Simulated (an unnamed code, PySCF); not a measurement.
System: MgO, net charge 0, singlet state. SMILES: [O]=[Mg]
Geometry: optimised at B3LYP-D3(BJ)/def2-TZVP (unnamed code).

Wanted: vertical triplet-singlet gap (E(triplet) - E(singlet); each state is the SCF solution reached for its spin; for the singlet the Hartree-Fock reference is unstable and T1 is 0.049), in kcal/mol. Correlated levels leave the core frozen; radicals and triplets are spin-unrestricted; no spin-orbit term is included. No relativistic terms. CBS(X,Y): correlation extrapolated as X^-3; Hartree-Fock from the larger set.

CCSD(T)/CBS(def2-TZVPPD,def2-QZVPPD) (unnamed code) gives 9.6 kcal/mol.

Another calculation gave 10.5 kcal/mol. Which level was it?
A) CAM-B3LYP/def2-TZVPD (unnamed code)
B) B3LYP/def2-TZVPD (unnamed code)
C) B2PLYP/def2-TZVPD (unnamed code)
D) M06-2X/def2-TZVPD (PySCF)

C, B2PLYP/def2-TZVPD (unnamed code). The others give -3.6 (CAM-B3LYP), -6.8 (M06-2X), 1.8 (B3LYP) kcal/mol.
